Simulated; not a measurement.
System: RuO$_{3}$, charge 0, multiplicity 3. 
Geometry from a B3LYP-D3(BJ)/def2-TZVP optimisation:
```
Ru
O 1 1.6835
O 1 1.7091 2 124.52
O 1 1.7091 2 124.52 3 -180.00
```
Charge 0, spin multiplicity 3.

Property: vertical electron affinity (to the doublet state of charge -1; a negative value means that the extra electron is unbound and the number depends on the basis; each state is the SCF solution reached for its spin; the UHF <S^2> is 1.43 for the doublet (pure: 0.75) and 2.98 for the triplet (pure: 2.00); for the doublet T1 is 0.069; for the triplet T1 is 0.103), in eV. Cores are frozen in MP2, double hybrids, RPA and coupled cluster. Open shells: UHF or UKS. Spin-orbit coupling is left out. The frozen core is the preceding noble-gas configuration, with the filled d and f shells of earlier blocks. In def2 rows, elements after Kr have scalar-relativistic effective core potentials. Anions need diffuse functions: plain sets have none, and the def2-D sets add few, on some elements no p functions. Basis-set limits of correlation are two-point, X^-3; Hartree-Fock from the larger set.

```tsv
level	program	vertical electron affinity (eV)
HF/def2-SVPD	unnamed code	1.63
HF/def2-TZVPPD	unnamed code	1.59
HF/def2-QZVPPD	unnamed code	1.60
PBE/def2-TZVPD	unnamed code	3.40
r2SCAN/def2-TZVPD	unnamed code	…
B3LYP/def2-TZVPD	unnamed code	…
PBE0/def2-TZVPD	unnamed code	3.58
wB97M-V/def2-TZVPD	unnamed code	3.81
wB97X-V/def2-TZVPD	unnamed code	…
B2PLYP/def2-TZVPD	unnamed code	4.16
MP2/def2-SVPD	unnamed code	5.83
RI-MP2/CBS(def2-TZVPPD,def2-QZVPPD)	unnamed code	5.49
SCS-MP2/def2-SVPD	unnamed code	…
CCSD/def2-SVPD	unnamed code	3.44
```

**Question.** What belongs in the gaps?

**Answer.** 
- r2SCAN/def2-TZVPD, vertical electron affinity (eV): 3.42
- B3LYP/def2-TZVPD, vertical electron affinity (eV): 3.73
- wB97X-V/def2-TZVPD, vertical electron affinity (eV): 3.79
- SCS-MP2/def2-SVPD, vertical electron affinity (eV): 5.38
